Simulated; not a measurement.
Reactions of C$_{2}$H$_{6}$GeO$_{2}$Si, SMILES `O[SiH](O)C#[C][GeH3]`.

Calculated with an electronic-structure code (gas phase, PBE0-D4/def2-TZVP geometries, no zero-point term in ΔE). CCSD(T)/CBS is the MP2 limit (def2-TZVPP, def2-QZVPP) plus CCSD(T) − MP2 in def2-TZVPP, frozen cores. This one scheme is used for every species, atoms too. Functionals use def2-TZVPP. No spin–orbit coupling; open shells (•) take unrestricted orbitals. Spin–orbit coupling would lower the free atoms: a little for C, O, Si; clearly for Ge. Bonds to Ge are less sure, by a few kJ/mol each and by 10 to 20 or more in all where they break to atoms, as the def2 sets lack core-valence functions. Scalar relativity is left out up to krypton. Each species was taken in one conformer, which may not be the lowest.

```json
{"reaction": "`O[SiH](O)C#[C][GeH3]` + `O[SiH2]O[SiH2]F` → `O[SiH2]O[SiH](O)O` + `F[SiH2]C#[C][GeH3]`", "MP2/CBS(def2) (eV)": "-0.09", "r2SCAN-D4 (eV)": "-0.11", "CCSD(T)/CBS(def2) (eV)": "-0.10"}
{"reaction": "`O[SiH](O)C#[C][GeH3]` + H₂ → `O[SiH2]C#[C][GeH3]` + H₂O", "MP2/CBS(def2) (eV)": "1.01", "r2SCAN-D4 (eV)": "1.03", "CCSD(T)/CBS(def2) (eV)": "0.96"}
{"reaction": "`O[SiH](O)C#[C][GeH3]` + `N[SiH3]` → `[NH2][GeH3]` + `O[SiH](O)C#C[SiH3]`", "MP2/CBS(def2) (eV)": "0.31", "r2SCAN-D4 (eV)": "0.27", "CCSD(T)/CBS(def2) (eV)": "0.30"}
{"reaction": "`O[SiH](O)C#[C][GeH3]` + SiH₄ → `O[SiH](O)C#C[SiH3]` + GeH₄", "MP2/CBS(def2) (eV)": "-0.17", "r2SCAN-D4 (eV)": "-0.22", "CCSD(T)/CBS(def2) (eV)": "-0.17"}
{"reaction": "`O[SiH](O)C#[C][GeH3]` + H–F → `O[SiH](O)F` + `C#[C][GeH3]`", "MP2/CBS(def2) (eV)": "-1.19", "r2SCAN-D4 (eV)": "-1.27", "CCSD(T)/CBS(def2) (eV)": "-1.23"}
{"reaction": "`O[SiH](O)C#[C][GeH3]` + NH₃ → `NC#[C][GeH3]` + `O[SiH2]O`", "MP2/CBS(def2) (eV)": "1.10", "r2SCAN-D4 (eV)": "0.93", "CCSD(T)/CBS(def2) (eV)": "1.07"}
{"reaction": "`O[SiH](O)C#[C][GeH3]` → 2 C• + Ge• + 6 H• + 2 O• + Si•", "MP2/CBS(def2) (eV)": "48.78", "r2SCAN-D4 (eV)": "47.47", "CCSD(T)/CBS(def2) (eV)": "47.65"}
{"reaction": "`O[SiH](O)C#[C][GeH3]` + `N[SiH]([SiH3])Cl` → `N[SiH](Cl)[GeH3]` + `O[SiH](O)C#C[SiH3]`", "MP2/CBS(def2) (eV)": "-0.38", "r2SCAN-D4 (eV)": "-0.37", "CCSD(T)/CBS(def2) (eV)": "-0.34"}
{"reaction": "`O[SiH](O)C#[C][GeH3]` + `CBS` → `O[SiH2]C#[C][GeH3]` + `CB(O)S`", "MP2/CBS(def2) (eV)": "-0.02", "r2SCAN-D4 (eV)": "-0.06", "CCSD(T)/CBS(def2) (eV)": "-0.04"}
{"reaction": "`O[SiH](O)C#[C][GeH3]` + `O[SiH](F)S` → `O[SiH](O)S[SiH](O)F` + `C#[C][GeH3]`", "MP2/CBS(def2) (eV)": "-0.42", "r2SCAN-D4 (eV)": "-0.42", "CCSD(T)/CBS(def2) (eV)": "-0.39"}
```

Largest T1 diagnostic: 0.013, for `CBS`.

Wall-clock times of runs on species here (2 to 12 atoms): PBE0-D4/def2-TZVPP single point (24 runs), 0.05 to 16 s each on 2 to 4 threads, plus one NVIDIA H100 GPU for 4 of the runs; CCSD(T)/def2-QZVPP single point (8 runs), 0.15 to 49 s each on 2 to 4 threads, plus one NVIDIA H100 GPU for one of the runs; CCSD(T)/def2-TZVPP single point (24 runs), 0.1 s to 2.7 min each on 2 to 4 threads, plus one NVIDIA H100 GPU for 6 of the runs; PBE0-D4/def2-TZVP vibrational analysis (20 runs), 0.15 s to 9 min each on 2 to 4 threads, plus one NVIDIA H100 GPU for one of the runs. They ran on various AMD EPYC, Arm Neoverse and Intel Xeon processors (where recorded). Some hosts and some GPUs were shared with other jobs. The program was a development build.
